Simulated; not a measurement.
Species: C3H6S, SMILES `C/C=C\S` (charge 0, multiplicity 1).

Problem. Give a relaxed geometry from PBE0-D3(BJ)/def2-TZVP run with an electronic-structure code.

Solution. This is not unique; one that fits is the end point of this relaxation (other conformers can exist; outside a Z-matrix the atoms follow the SMILES, hydrogens last).
Z-matrix (Å, degrees):
```
C
C 1 1.3308
H 2 1.0845 1 120.57
H 1 1.0852 2 116.70 3 0.01
C 1 1.4925 4 117.85 2 -180.00
H 5 1.0899 1 111.31 4 0.10
H 5 1.0959 6 107.44 1 -122.48
H 5 1.0959 6 107.44 7 -115.04
S 2 1.7458 3 111.45 1 -180.00
H 9 1.3415 2 97.78 3 179.95
```
